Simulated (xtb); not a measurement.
xtb input:

```bash
xtb mol.xyz --gfn 1 --sp --chrg 0 --uhf 1
```
mol.xyz:
```
7

C      1.49155745     0.01377381    -0.10229575
C      0.01839655     0.00088164    -0.00965541
F     -0.51882705    -1.03682039    -0.68398781
F     -0.40977552    -0.10954708     1.27536646
F     -0.52624769     1.13363991    -0.49994126
H      2.01375806     0.95104948     0.00390204
H      2.02017020    -0.92443409    -0.15513163
```

Question: Predict the final energy.

Answer: -20.65708 Eh (GFN1-xTB).
